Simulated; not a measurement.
The numbers below are computed, except where a source is named.
Ge3+, configuration [Ar] 3d10 4d1 (not the ground configuration).

Level of theory: scalar-relativistic Kohn-Sham, LDA (Slater exchange, Perdew-Wang correlation), spin-polarised, spherical densities, finite nucleus; open shells are filled with parallel spins first; Fermi nuclear charge, rms radius 4.0742 fm (a radial shooting solver on a logarithmic mesh with Libxc functionals).

Energy parts (eV):
| part | energy |
|---|---|
| total | -56949.357 |
| kinetic | 57960.468 |
| electron-nucleus | -136232.306 |
| Hartree | 23377.006 |
| exchange-correlation | -2054.525 |

Orbitals (lengths in bohr, moments of r in powers of bohr; r(max) is where P^2 peaks):
1s up: occ. 1; eigenvalue (eV) -10980.91; r(max) 0.03077; <1/r> 32.33
1s down: occ. 1; eigenvalue (eV) -10980.91; r(max) 0.03077; <1/r> 32.33
2s up: occ. 1; eigenvalue (eV) -1408.292; r(max) 0.1763; <1/r> 7.094
2s down: occ. 1; eigenvalue (eV) -1408.243; r(max) 0.1763; <1/r> 7.095
2p up: occ. 3; eigenvalue (eV) -1237.013; r(max) 0.1412; <1/r> 6.963
2p down: occ. 3; eigenvalue (eV) -1236.974; r(max) 0.1412; <1/r> 6.964
3s up: occ. 1; eigenvalue (eV) -206.6838; r(max) 0.5430; <1/r> 2.282
3s down: occ. 1; eigenvalue (eV) -206.6333; r(max) 0.5431; <1/r> 2.282
3p up: occ. 3; eigenvalue (eV) -154.3021; r(max) 0.5431; <1/r> 2.132
3p down: occ. 3; eigenvalue (eV) -154.2481; r(max) 0.5432; <1/r> 2.132
3d up: occ. 5; eigenvalue (eV) -68.1402; r(max) 0.5013; <1/r> 1.800
3d down: occ. 5; eigenvalue (eV) -68.0459; r(max) 0.5013; <1/r> 1.803
4s up: occ. 0; eigenvalue (eV) -44.1547; r(max) 1.598; <1/r> 0.7268
4s down: occ. 0; eigenvalue (eV) -43.2101; r(max) 1.583; <1/r> 0.7372
4p up: occ. 0; eigenvalue (eV) -33.4606; r(max) 1.832; <1/r> 0.6214
4p down: occ. 0; eigenvalue (eV) -32.2882; r(max) 1.804; <1/r> 0.6314
4d up: occ. 1; eigenvalue (eV) -19.4466; r(max) 2.613; <1/r> 0.4421
4d down: occ. 0; eigenvalue (eV) -18.0937; r(max) 2.609; <1/r> 0.4378
4f up: occ. 0; eigenvalue (eV) -10.8172; r(max) 3.808; <1/r> 0.2639
4f down: occ. 0; eigenvalue (eV) -9.9029; r(max) 4.099; <1/r> 0.2469
5d up: occ. 0; eigenvalue (eV) -9.6086; r(max) 5.786; <1/r> 0.2420
5d down: occ. 0; eigenvalue (eV) -9.2376; r(max) 5.989; <1/r> 0.2342

The highest occupied level is 4d up at -19.447 eV. The configuration is held as typed, so some empty levels lie below it. The density falls to 0.001 e/bohr^3 at r = 3.95 bohr. The spin density at the nucleus is -0.02605 e/bohr^3 (1s -0.00326, 2s -0.05403, 3s 0.03123). Spin moment in Bohr magnetons: 1. Summed over all electrons, <r^2> = 20.61 bohr^2, which gives a Langevin (diamagnetic) susceptibility term of -16.3 x 10^-6 cm^3/mol. The electron density at the nucleus is 3.189e+04 e/bohr^3 (large components only).

Run time: the calculation behind this took 0.18 s of wall time on one thread (processor not recorded).
